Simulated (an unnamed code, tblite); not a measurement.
Forces on the cluster IrC6⁻ at its r2SCAN-D4/def2-SVPD geometry. The state is a singlet with charge -1.

In the def2 sets Ir takes a core potential; there is no spin–orbit coupling. The xTB rows come from tblite. The restricted singlet is unstable towards broken spin symmetry in Hartree–Fock (as tested in another run); at PBE-D4/def2-TZVPD this wasn't settled. Another isomer (singlet) lies 1.71 eV lower at PBE0-D4/def2-TZVPD; other spin states weren't run for this one.

GFN1-xTB (tblite), largest force 3.47 eV/Å:

```xyz
7
positions Å, forces eV/Å
Ir    1.686    0.675   -0.309    1.313    2.732   -0.317
C    -2.275    2.030    0.314    1.772   -1.512   -0.239
C     1.554   -1.197   -0.223   -1.339   -3.184    0.336
C    -1.284    1.246    0.176   -1.368    1.435    0.171
C     0.014   -0.972    0.032    0.255    0.146   -0.049
C     0.490   -2.230   -0.008    0.553    1.756   -0.152
C    -0.185    0.448    0.018   -1.186   -1.373    0.250
```

GFN2-xTB (tblite), largest force 3.30 eV/Å:

```
Ir 1.556 2.886 -0.363
C 0.791 -0.668 -0.106
C -1.026 -2.421 0.257
C -0.537 0.610 0.064
C -0.498 0.448 0.070
C 0.547 0.157 -0.098
C -0.833 -1.012 0.177
```

PBE-D4/def2-TZVPD (unnamed code), largest force 0.38 eV/Å:

```
Ir 0.186 0.026 -0.031
C 0.023 -0.024 0.000
C 0.347 -0.036 -0.058
C 0.064 -0.047 -0.012
C -0.364 0.106 0.059
C -0.014 0.006 0.003
C -0.242 -0.031 0.040
```

Wall time with 7 atoms in the input: PBE-D4/def2-TZVPD single point in the unnamed code, 4.4 s on 4 threads, on Arm Neoverse V1. Time covers all that its run computed. The hosts were shared, and the unnamed code was a development build.
